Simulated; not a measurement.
The structure below was handed to an optimiser as a first guess. ZrO(OH)2, start shape: T-shaped.

```xyz
6

Zr    -1.0389     0.0000     0.3750
O     -1.0389     0.0000     2.5999
O     -1.0389     0.0000    -2.0971
H     -0.1598     0.0000    -2.5070
O      1.4332     0.0000     0.3750
H      1.8431     0.0000     1.2541
```
Charge 0, spin multiplicity 1.

Level of theory: PBE0-D3(BJ)/def2-TZVP with def2 ECPs, restricted.

After 29 energy evaluations the energy has fallen by 163.2 kcal/mol and the intended bonds are there, in a shape that is pyramidal, angles summing to 344°. The end point (Cs): minimum.

Final distances Zr1–O2 1.749 Å, Zr1–O3 1.969 Å, Zr1–O5 1.969 Å; angles at Zr1 113, 113, 117°.

The run left the plane of its flat start without a push: numerical noise or an electronic solution of lower symmetry broke it. Bonds are judged by distance (1.2 times the sum of covalent radii, 1.32 for bridging hydrogen, 1.5 where pieces are held stiffly; atoms across a flat four-ring of two O, N, S or halogen bridges, and doubly bridged s-block atoms, are not joined).
